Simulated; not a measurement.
Starting geometry of a relaxation: [Ge3H7]+, multiplicity 1.

```xyz
10

Ge     2.1580     0.5219    -0.1582
Ge     0.0148    -0.8696    -0.3716
Ge    -2.0141     0.2371     0.5127
H      3.6440    -0.0297     0.0145
H      2.4507     2.0388    -0.0906
H      0.1795    -1.0206    -1.9197
H      0.6432    -2.1099     0.2138
H     -3.0701    -0.8334     0.4571
H     -2.3276     1.3328    -0.4995
H     -1.6783     0.7326     1.8415
```
Charge +1, spin multiplicity 1.

### Question
Where does a relaxation with PBE0/def2-TZVP, unrestricted take it?

### Answer
After 30 energy evaluations the energy has fallen by 27.89 kJ/mol and the intended bonds are there. The end point (Cs): minimum.

Final geometry:
```xyz
10

Ge     2.0070     0.5192    -0.1960
Ge     0.1207    -0.9334    -0.5783
Ge    -1.7415     0.2311     0.5703
H      2.8886     0.4794     1.0607
H      2.3557     1.7324    -1.0703
H     -0.0017    -0.9839    -2.1030
H      0.5399    -2.2570     0.0650
H     -2.9115    -0.7182     0.3148
H     -1.9008     1.5908    -0.1080
H     -1.3563     0.3395     2.0448
```

No other multiplicity that converged ends lower. At the end point <S²> = 0.00. Bonds are judged by distance (1.2 times the sum of covalent radii, 1.32 for bridging hydrogen, 1.5 where pieces are held stiffly; atoms across a flat four-ring of two O, N, S or halogen bridges, and doubly bridged s-block atoms, are not joined).
